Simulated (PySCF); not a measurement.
Job file and geometry (Å, from GFN2-xTB) of an NMR shielding run on `CCC[O+](C)[AlH2-][CH2]Cl`, C5H14AlClO, GIAO PBE0/pcSseg-1 NMR shielding, non-relativistic, gas phase in PySCF; density fitting, a coarse starting grid and PySCF grid level 2 are the driver's defaults:

```
$ OMP_NUM_THREADS=1 python probes_run.py task.json out

{"job": {"kind": "nmr", "xc": "PBE0", "basis": "pcSseg-1"}, "charge": 0, "multiplicity": 1}
C      2.412821    -1.453491    -0.080454
C      1.464950    -0.386664     0.453065
C      0.763944     0.338309    -0.693750
O     -0.400574     1.039046    -0.292705
C     -0.188256     2.151533     0.551273
Al    -2.075641     0.336568    -0.829617
C     -2.228512    -1.418629     0.215921
Cl    -2.481796    -0.366964     1.661071
H      2.914644    -1.956027     0.741889
H      1.864617    -2.195125    -0.655749
H      3.168281    -1.008648    -0.723894
H      2.025740     0.322446     1.065778
H      0.703930    -0.852585     1.082402
H      0.395744    -0.392156    -1.422765
H      1.450075     1.030349    -1.197827
H      0.479323     2.872977     0.071641
H     -1.168756     2.602416     0.706435
H      0.224070     1.846358     1.515225
H     -1.774359     0.081924    -2.334646
H     -2.964723     1.560449    -0.453190
H     -1.447439    -2.130154     0.497937
H     -3.148493    -2.002546     0.121113
```

Problem. What does the program print?

Solution. 
```
coarse grid: 18448 points
cycle   1  E = -976.0229323498  dE =  6.015e-01  |g| = 4.847e-01  |ddm| = 3.925e+00
cycle   2  E = -976.0187894999  dE =  4.143e-03  |g| = 5.428e-01  |ddm| = 8.024e-01
cycle   3  E = -976.0749720238  dE = -5.618e-02  |g| = 9.070e-02  |ddm| = 4.127e-01
cycle   4  E = -976.0762717211  dE = -1.300e-03  |g| = 3.119e-02  |ddm| = 7.928e-02
cycle   5  E = -976.0764677755  dE = -1.961e-04  |g| = 6.782e-03  |ddm| = 2.737e-02
cycle   6  E = -976.0764779533  dE = -1.018e-05  |g| = 1.488e-03  |ddm| = 6.520e-03
cycle   7  E = -976.0764784086  dE = -4.554e-07  |g| = 4.460e-04  |ddm| = 1.938e-03
final grid: 166096 points
cycle   8  E = -976.1333350069  dE = -5.195e-05  |g| = 1.203e-02  |ddm| = 3.054e-02
cycle   9  E = -976.1333153966  dE =  1.961e-05  |g| = 1.584e-02  |ddm| = 1.672e-02
cycle  10  E = -976.1333637967  dE = -4.840e-05  |g| = 1.670e-03  |ddm| = 9.714e-03
cycle  11  E = -976.1333643361  dE = -5.394e-07  |g| = 2.832e-04  |ddm| = 1.557e-03
cycle  12  E = -976.1333643529  dE = -1.682e-08  |g| = 5.778e-05  |ddm| = 2.656e-04
cycle  13  E = -976.1333643535  dE = -6.125e-10  |g| = 2.597e-05  |ddm| = 7.492e-05
converged SCF energy = -976.1333643535

GIAO shielding tensors (ppm)
atom      isotropic    diamagn.    paramagn.     s11        s22        s33       span
  0 C      175.651     245.686     -70.035    164.794    173.754    188.404     23.610
  1 C      162.474     251.287     -88.813    145.606    170.312    171.505     25.898
  2 C      108.739     248.155    -139.415     71.497     93.960    160.762     89.265
  3 O      312.263     401.263     -89.000    281.074    294.909    360.806     79.731
  4 C      126.138     244.862    -118.724     90.223    106.257    181.934     91.711
  5 Al     419.197     793.846    -374.649    368.297    401.135    488.159    119.861
  6 C      159.874     253.760     -93.885    127.537    156.042    196.043     68.506
  7 Cl     938.124    1148.991    -210.867    850.737    936.988   1026.648    175.911
  8 H       30.344      27.549       2.795     25.643     27.374     38.016     12.373
  9 H       30.771      29.730       1.041     25.887     29.753     36.672     10.785
 10 H       30.971      28.342       2.628     26.262     28.713     37.936     11.674
 11 H       29.727      32.220      -2.494     24.686     30.393     34.101      9.415
 12 H       29.977      33.877      -3.900     24.422     30.020     35.488     11.066
 13 H       27.158      32.650      -5.492     22.220     28.215     31.040      8.820
 14 H       28.019      32.028      -4.009     23.228     28.371     32.457      9.229
 15 H       28.396      28.935      -0.539     24.700     25.257     35.232     10.531
 16 H       26.947      28.930      -1.983     22.446     25.973     32.422      9.976
 17 H       27.695      30.464      -2.769     24.448     25.650     32.986      8.539
 18 H       27.219      30.041      -2.822     23.641     25.622     32.394      8.752
 19 H       27.314      30.036      -2.722     24.374     25.564     32.003      7.629
 20 H       29.151      32.892      -3.741     24.657     27.896     34.900     10.243
 21 H       29.059      30.377      -1.318     22.957     27.616     36.604     13.648
```

Size and cost of the density-fitted run: 220 basis functions, 68 s wall time on 1 thread of an Arm Neoverse V1, shared host; peak memory 1 GiB.
